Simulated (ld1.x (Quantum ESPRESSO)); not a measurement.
Pseudopotential generation for mendelevium (Md): PAW, PBE, scalar-relativistic.

* Element: mendelevium
* Generator: ld1.x (Quantum ESPRESSO) 7.5
* Type: PAW
* Functional: PBE
* Relativity: scalar-relativistic
* Frozen core: [Xe] 4f14 5d10
* Valence charge: 23
* Reference configuration: 5f13 6s2 6p6 6d0 7s2 7p0
* Partial waves: 6s (bound): rcut 1.55, rcutus 1.85 bohr; 7s (bound): rcut 1.55, rcutus 1.85 bohr; 6p (bound): rcut 3.10, rcutus 3.40 bohr; 7p (bound, empty): rcut 3.10, rcutus 3.40 bohr; 6d (bound, empty): rcut 2.80, rcutus 3.65 bohr; 6d channel at 0.7 Ry: rcut 2.80, rcutus 3.65 bohr; 5f (bound): rcut 0.95, rcutus 1.15 bohr; 5f channel at -0.05 Ry: rcut 0.95, rcutus 1.15 bohr
* Local potential: all-electron potential smoothed inside 3.65 bohr (lloc = -2)
* Core correction: Bessel-smoothed model core inside 1.00 bohr
* Augmentation charge: PSQ, inside the norm-conserving radii

All-electron outer shells of the reference configuration (PBE, scalar-relativistic, ld1.x):

| shell | level (eV) | outermost node (bohr) | outermost maximum (bohr) |
| --- | --- | --- | --- |
| 5p | -292.17 | 0.35 | 0.60 |
| 5d | -141.50 | 0.37 | 0.67 |
| 6s | -62.01 | 0.65 | 1.12 |
| 6p | -25.26 | 0.75 | 1.38 |
| 5f | -5.39 | 0.36 | 0.81 |
| 7s | -4.09 | 1.47 | 3.15 |
| 7p | -0.81 | 1.97 | 5.07 |
| 6d | -0.37 | 0.89 | 2.48 |

Problem. Estimate the cutoffs (Ry, on a coarse ladder) from which the occupation-weighted sum of valence levels, in a spherical-Bessel basis at the reference potential, stays within 10 and 1 mRy of its value at 400 Ry.

Solution. 160 Ry and 260 Ry.

Problem. Does the potential have ghost states?

Solution. No extra level below or beside the all-electron valence levels (s, p, d, f tested).

Problem. Is the overlap operator S = 1 + Σ q|β⟩⟨β| positive definite (Bessel basis up to 400 Ry)?

Solution. Yes: its lowest eigenvalue is 0.08 (p channel).

Problem. Which valence shell sets the plane-wave cutoff?

Solution. 5f: its level needs 160 Ry to come within 1 mRy, against 21 Ry for 7s.

Its largest configuration-test error is -5.1 meV (5f13 6s2 6p6 6d0 7s1 7p0). Test run stopped at test 2 of 7 (negative rho).

The calculation behind this took 3.2 s of wall time on one thread (processor not recorded).
